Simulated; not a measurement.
Reactions of `C[SiH2]C(F)(F)Cl`.

Computed with an electronic-structure code on PBE0-D4/def2-TZVP structures; ΔE is electronic, products minus reactants. CCSD(T)/CBS adds triple-zeta CCSD(T) − MP2 to the extrapolated MP2 energy (def2 sets, frozen cores). This one scheme is used for every species. Elements past krypton have def2 core potentials. For Te outer-core shells are correlated without core-valence functions, which leaves a few kJ/mol of doubt a bond. Scalar relativity is left out up to krypton. Each species was taken in one conformer, which may not be the lowest.

Problem. Order these by ΔE at CCSD(T)/CBS, lowest first. (Estimate.)
A. `C[SiH2]C(F)(F)Cl` → `F[C@@H]([SiH3])[C@@H](F)Cl`
B. `C[SiH2]C(F)(F)Cl` + `[SiH3][TeH]` → `C[SiH2][TeH]` + `FC(F)([SiH3])Cl`
C. `C[SiH2]C(F)(F)Cl` + `[NH2][ZnH]` → `C[SiH2][NH][ZnH]` + `FC(F)Cl`
D. `C[SiH2]C(F)(F)Cl` → `C[Si@H](F)[C@@H](F)Cl`
E. `C[SiH2]C(F)(F)Cl` → `F[C]F` + `C[SiH2]Cl`

Solution. D (-46.4 kcal/mol), C (-20.3 kcal/mol), B (+0.6 kcal/mol), A (+17.6 kcal/mol), E (+23.2 kcal/mol).

Largest T1 diagnostic: 0.017, for `F[C]F`.

Wall-clock times of runs on species here: PBE0-D4/def2-TZVP vibrational analysis (8 runs), 4.8 s to 3.2 min each. They ran on 2 to 4 threads of various AMD EPYC and Intel Xeon processors (where recorded). Some shared hosts; development build.
